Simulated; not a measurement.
A set of 12 reactions (group exchange), with CCSD(T)/CBS values in kJ/mol:

```csv
reaction,ΔE
`N[B]([SiH3])[GeH3]` + `CC(Cl)Cl` → `[SiH3]CC(Cl)Cl` + `N[BH][GeH3]`,-1.6
`COB(N)O` + `COC(C)(C)C` → `COB(O)OC` + `CC(C)(C)N`,-31.3
`O[SiH2]CS` + `CF` → `O[SiH](F)CS` + CH₄,-257.8
`CBS` + `F/C=C(\F)Cl` → `F/C=C(\Cl)BS` + `CF`,-39.6
`C[Te][SiH2]O` + `CC=N` → `N=C[SiH2]O` + `C[Te]C`,69.8
`C[Si](C)(C)[CH2][Ga]([F])[Cl]` + SiH₄ → `[F][Ga]([SiH3])[Cl]` + `C[Si](C)(C)C`,-4.9
`[CH3][Sn]([OH])([F])[Cl]` + `CS(=O)(=O)O` → `[OH][Sn]([OH])([F])[Cl]` + `CS(C)(=O)=O`,0.3
`[Cl][In]([Cl])[SeH]` + `F[SiH]1CO1` → `F[Si]1([SeH])CO1` + `[Cl][InH][Cl]`,43.7
`C=[CH][GaH2]` + `[F][GaH][CH2]S` → `[F][GaH][GaH2]` + `C=CCS`,-13.3
`COB(N)O` + `CC(C)C(N)=O` → `COB(O)C(C)C` + `NC(N)=O`,83.0
`C=CC[SiH](F)Cl` + `C=CC` → `C=CCCC=C` + `F[SiH2]Cl`,51.0
`C[O][Ge]([OH])([F])[Cl]` + GeH₄ → `[OH][Ge]([F])([Cl])[GeH3]` + CH₃OH,3.2
```

Isolated molecules relaxed with PBE0-D4/def2-TZVP; ΔE leaves out vibrations. CBS: MP2 limit from def2 TZ/QZ plus the TZ coupled-cluster correction, frozen cores. This one scheme is used for every species. Double bonds are as drawn, so ΔE can hold a change between cis and trans. DFT in def2-TZVPP. B3LYP here is the variant with VWN-RPA as its local correlation; programs differ in this. Elements past krypton have def2 core potentials. For Ga, Ge, In, Se, Sn, Te outer-core shells are correlated without core-valence functions, which leaves a few kJ/mol of doubt a bond. Scalar relativity is left out up to krypton. Each species was taken in one conformer, which may not be the lowest. Close contacts that the SMILES don't draw, and that count in the energies: S···Ga 2.77 Å in `[F][GaH][CH2]S`.

(1) Give the mean, mean absolute and largest difference (level minus CCSD(T)/CBS, kJ/mol) for: r2SCAN-D4, PBE0-D4, B3LYP-D4, ωB97X-V, ωB97M-V, B2PLYP, PBE, HF/def2-TZVPP, MP2/def2-TZVPP, CCSD/def2-TZVPP, MP2/def2-QZVPP, SCS-MP2/def2-QZVPP, MP2/CBS(def2), CCSD/CBS(def2). (Estimate.)

The largest T1 diagnostic in the set is 0.015, for `CS(=O)(=O)O` (customary mark 0.02).

CCSD(T)/CBS is a level of theory with its own doubt, and the functionals carry their triple-zeta basis error, so these figures describe this set and don't rank the functionals.

Results:

(1) Computed: 
```csv
level,mean,mean absolute,largest
r2SCAN-D4,0.7,5.3,-9.3
PBE0-D4,0.1,8.4,-13.0
B3LYP-D4,-1.1,4.8,-14.1
ωB97X-V,0.4,4.9,9.5
ωB97M-V,0.0,4.5,8.4
B2PLYP,-0.6,2.6,-9.4
PBE,-0.9,11.0,-22.4
HF/def2-TZVPP,-0.2,7.2,-18.2
MP2/def2-TZVPP,1.3,4.0,8.8
CCSD/def2-TZVPP,0.5,2.5,7.8
MP2/def2-QZVPP,0.6,3.8,-7.8
SCS-MP2/def2-QZVPP,0.0,2.8,7.7
MP2/CBS(def2),0.4,3.8,-8.8
CCSD/CBS(def2),-0.3,1.1,-3.6
```

Wall-clock times of runs on species here (4 to 19 atoms): PBE0-D4/def2-TZVPP single point (46 runs), 0.25 to 8 s each on 2 to 4 threads, plus one NVIDIA H100 GPU for 7 of the runs; B97M-V/def2-TZVPP single point (38 runs), 1 to 19 s each on 2 to 4 threads, plus one NVIDIA H100 GPU for 6 of the runs; CCSD(T)/def2-QZVPP single point (6 runs), 4.8 to 87 s each on 2 threads, plus one NVIDIA H100 GPU for one of the runs; PBE0-D4/def2-TZVP vibrational analysis (34 runs), 1.7 s to 5.1 min each on 2 to 4 threads, plus one NVIDIA H100 GPU for 3 of the runs. They ran on various AMD EPYC, Arm Neoverse and Intel Xeon processors (where recorded). Some hosts and some GPUs were shared, and the program was a development build.
